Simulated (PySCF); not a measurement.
A PySCF script (with the pyscf-properties extension) for the NMR shieldings of SMILES [O]([C@H](C=C)C(F)F)[GeH2][F], C$_{4}$H$_{7}$F$_{3}$GeO, on a GFN2-xTB geometry:

```python
import basis_set_exchange as bse
import numpy as np
from pyscf import gto, dft
from pyscf.prop import nmr

atoms = """
C     2.011420   -0.544056   -1.070149
C     1.735782    0.362579   -0.152068
C     0.503658    0.377561    0.720010
O    -0.506200    1.095438    0.059260
Ge   -2.245777    1.020491    0.144485
F    -2.821782   -0.390256   -0.690534
C     0.021960   -1.017550    1.116444
F    -1.006416   -0.872225    2.003355
F    -0.491892   -1.703057    0.082077
H     1.382873   -1.395884   -1.261482
H     2.893063   -0.457635   -1.682009
H     2.376196    1.223012   -0.018666
H     0.738599    0.881645    1.671217
H    -2.844399    0.900466    1.512608
H    -2.561345    2.151305   -0.771148
H     0.806660   -1.622890    1.592670
"""
names = dict.fromkeys(["C", "O", "Ge", "F", "H"], "pcSseg-1")
basis = {el: gto.basis.parse(bse.get_basis(n, elements=[el], fmt="nwchem")) for el, n in names.items()}
mol = gto.M(atom=atoms, basis=basis, charge=0, verbose=0)
mf = dft.RKS(mol, xc="PBE0")
mf.grids.level = 2
mf.grids.alignment = dft.numint.BLKSIZE   # the property module wants whole blocks of grid points
mf.conv_tol = 1e-9
mf.kernel()

calc = nmr.RKS(mf)   # GIAO
C = mf.mo_coeff
Co = C[:, mf.mo_occ > 0]
resp = mf.gen_response(singlet=True, hermi=2)
def vind(x):   # induced exchange potential for any number of trial vectors
    d = np.einsum("pi,xij,qj->xpq", C, 2 * x.reshape(-1, C.shape[1], Co.shape[1]), Co, optimize=True)
    return np.einsum("xpq,pi,qj->xij", resp(d - d.transpose(0, 2, 1)), C, Co, optimize=True).ravel()
mo1, _ = nmr.rhf.solve_mo1(calc, with_cphf=vind)
sigma = calc.kernel(mo1)
for i, s in enumerate(sigma):   # ppm
    w = np.linalg.eigvalsh((s + s.T) / 2)
    print("%2d %-2s iso %8.1f  s11 %8.1f  s22 %8.1f  s33 %8.1f" % (i, mol.atom_pure_symbol(i), w.mean(), *w))
```

**Question.** What does it print?

**Answer.** 
```
 0 C  iso     55.5  s11    -60.7  s22     56.5  s33    170.5
 1 C  iso     46.0  s11    -75.3  s22     55.0  s33    158.3
 2 C  iso    110.7  s11     96.5  s22    103.4  s33    132.2
 3 O  iso    267.3  s11    198.4  s22    289.0  s33    314.5
 4 Ge iso   1325.3  s11   1282.9  s22   1328.6  s33   1364.5
 5 F  iso    350.4  s11    259.1  s22    363.5  s33    428.7
 6 C  iso     64.5  s11     45.2  s22     65.9  s33     82.2
 7 F  iso    304.8  s11    191.9  s22    322.9  s33    399.7
 8 F  iso    322.1  s11    214.9  s22    324.2  s33    427.2
 9 H  iso     25.5  s11     22.5  s22     23.3  s33     30.7
10 H  iso     25.8  s11     23.6  s22     25.0  s33     28.8
11 H  iso     25.2  s11     23.1  s22     25.2  s33     27.4
12 H  iso     27.1  s11     24.0  s22     25.1  s33     32.4
13 H  iso     25.7  s11     19.2  s22     21.1  s33     36.8
14 H  iso     26.5  s11     19.1  s22     21.3  s33     39.0
15 H  iso     25.5  s11     22.3  s22     24.8  s33     29.2
```

These numbers come from an equivalent density-fitted implementation of the same equations, which agrees with the script to about 0.01 ppm for H and up to a few tenths of a ppm for heavy atoms, so last digits may differ.

Relativistic effects, spin–orbit coupling among them, are left out; they matter for Ge and for the light atoms bonded to it.

Size and cost of the density-fitted run: 212 basis functions, 36 s wall time on 1 thread of an Intel Xeon 6975P-C, shared host; peak memory 1 GiB.
